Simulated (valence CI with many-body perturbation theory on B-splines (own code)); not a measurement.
**Level structure of Th84+**

Computed by valence CI with perturbative core correlation (CI+MBPT): four valence electrons over a frozen Dirac-Fock core [He], a basis of 11 s, 11 p, 10 d, 8 f, 5 g, 2 h functions for each j, with the one-electron correlation potential Σ1 (screened to all orders), the two-electron term Σ2, the three-electron term Σ3, Breit, model QED; selected single and double excitations, second order for the rest, scaled by the run's own slope (own B-spline code, finite nucleus).

No measured spectrum was set against this ion. As an estimate, large intervals hold to a few tenths of a per cent, small ones and those within an open d or f shell to about a per cent. Among the levels kept, up to 1000 cm⁻¹ of a level comes from second order outside the variational space, and about a tenth of that is noise between levels of different J, which matters for small intervals.

Levels 136 to 160 of 160, with energies above the lowest level, (2s^2 2p1/2^2) J=0. "Leading %" is the weight of the configuration and term that name the level; weights of strongly mixed levels are sums over their largest components and can fall short. In the jj column 3d3/2^4 stands for four electrons in 3d with j = 3/2. Lifetimes count E1, E2, E3, M1 and M2 decay at the calculated energies, and are blank where another channel may lead or the interval is too uncertain; long ones can be off by a factor of two.

| No. | Configuration | Term | J | E (× 10³ cm⁻¹) | Leading % | Lifetime | Second component | g | Leading jj |
| --- | --- | --- | --- | --- | --- | --- | --- | --- | --- |
| 136 | 2p³3d | ¹P° | 1 | 184350 | 30 | 261 as | 28 % 2p³3d ³P° | 1.088 | 2p1/2^2 2p3/2 3d5/2 (99 %) |
| 137 | 2s2p²4s | ⁵P | 1 | 184730 | 39 | 2.39 fs | 32 % 2s2p²4s ³S | 1.966 | 2s 2p1/2^2 4s (99 %) |
| 138 | 2s2p²4s | ³P | 0 | 184870 | 67 | 2.14 fs | 32 % 2s2p²4s ¹S |  | 2s 2p1/2^2 4s (100 %) |
| 139 | 2s2p²4p | ³P° | 0 | 185160 | 54 | 3.68 fs | 39 % 2s2p²4p ⁵D° |  | 2s 2p1/2^2 4p1/2 (100 %) |
| 140 | 2s2p²4p | ³P° | 1 | 185170 | 33 | 1.15 fs | 20 % 2s2p²4p ⁵D° | 1.303 | 2s 2p1/2^2 4p1/2 (99 %) |
| 141 | 2s²2p4p | ³P | 1 | 185610 | 49 | 7.61 fs | 29 % 2s²2p4p ³S | 1.511 | 2s^2 2p1/2 4p3/2 (99 %) |
| 142 | 2s²2p4p | ³D | 2 | 185620 | 50 | 7.65 fs | 33 % 2s²2p4p ¹D | 1.137 | 2s^2 2p1/2 4p3/2 (100 %) |
| 143 | 2s²2p4d | ³F° | 2 | 185870 | 75 | 1.93 fs | 20 % 2s²2p4d ¹D° | 0.736 | 2s^2 2p1/2 4d3/2 (100 %) |
| 144 | 2s²2p4d | ³D° | 1 | 185960 | 50 | 481 as | 33 % 2s²2p4d ¹P° | 0.839 | 2s^2 2p1/2 4d3/2 (99 %) |
| 145 | 2s²2p4d | ³P° | 2 | 186810 | 48 | 657 as | 36 % 2s²2p4d ³D° | 1.288 | 2s^2 2p1/2 4d5/2 (100 %) |
| 146 | 2s²2p4d | ³F° | 3 | 186820 | 45 | 646 as | 33 % 2s²2p4d ¹F° | 1.088 | 2s^2 2p1/2 4d5/2 (100 %) |
| 147 | 2s²2p4f | ³G | 3 | 186960 | 73 | 1.27 fs | 19 % 2s²2p4f ¹F | 0.801 | 2s^2 2p1/2 4f5/2 (100 %) |
| 148 | 2s²2p4f | ³F | 2 | 186970 | 44 | 1.24 fs | 33 % 2s²2p4f ¹D | 0.887 | 2s^2 2p1/2 4f5/2 (100 %) |
| 149 | 2s²2p4f | ³G | 4 | 187380 | 42 | 1.31 fs | 33 % 2s²2p4f ¹G | 1.063 | 2s^2 2p1/2 4f7/2 (100 %) |
| 150 | 2s²2p4f | ³D | 3 | 187380 | 54 | 1.31 fs | 30 % 2s²2p4f ³F | 1.199 | 2s^2 2p1/2 4f7/2 (100 %) |
| 151 | 2s2p²4p | ³P° | 2 | 188770 | 38 | 7.63 fs | 18 % 2s2p²4p ⁵P° | 1.481 | 2s 2p1/2^2 4p3/2 (100 %) |
| 152 | 2s2p²4p | ³D° | 1 | 188800 | 29 | 1.42 fs | 22 % 2s2p²4p ¹P° | 1.159 | 2s 2p1/2^2 4p3/2 (100 %) |
| 153 | 2s2p²4d | ³D | 1 | 189040 | 49 | 1.97 fs | 33 % 2s2p²4d ⁵F | 0.492 | 2s 2p1/2^2 4d3/2 (100 %) |
| 154 | 2s2p²4d | ³D | 2 | 189050 | 30 | 1.89 fs | 15 % 2s2p²4d ³F | 1.086 | 2s 2p1/2^2 4d3/2 (100 %) |
| 155 | 2s2p²4d | ³D | 3 | 189950 | 40 | 646 as | 16 % 2s2p²4d ⁵D | 1.317 | 2s 2p1/2^2 4d5/2 (100 %) |
| 156 | 2s2p²4d | ³D | 2 | 190010 | 26 | 646 as | 24 % 2s2p²4d ³F | 1.053 | 2s 2p1/2^2 4d5/2 (100 %) |
| 157 | 2s2p²4f | ³F° | 3 | 190090 | 29 | 1.28 fs | 15 % 2s2p²4f ³G° | 1.032 | 2s 2p1/2^2 4f5/2 (100 %) |
| 158 | 2s2p²4f | ³F° | 2 | 190100 | 47 | 1.30 fs | 30 % 2s2p²4f ⁵G° | 0.658 | 2s 2p1/2^2 4f5/2 (100 %) |
| 159 | 2s2p²4f | ³F° | 4 | 190500 | 41 | 1.32 fs | 17 % 2s2p²4f ⁵D° | 1.235 | 2s 2p1/2^2 4f7/2 (100 %) |
| 160 | 2s2p²4f | ³F° | 3 | 190520 | 27 | 1.33 fs | 22 % 2s2p²4f ³G° | 1.026 | 2s 2p1/2^2 4f7/2 (100 %) |

Run time: the run behind this took 1.7 min (wall time) on one thread of Arm Neoverse V1. The host was shared with other jobs.
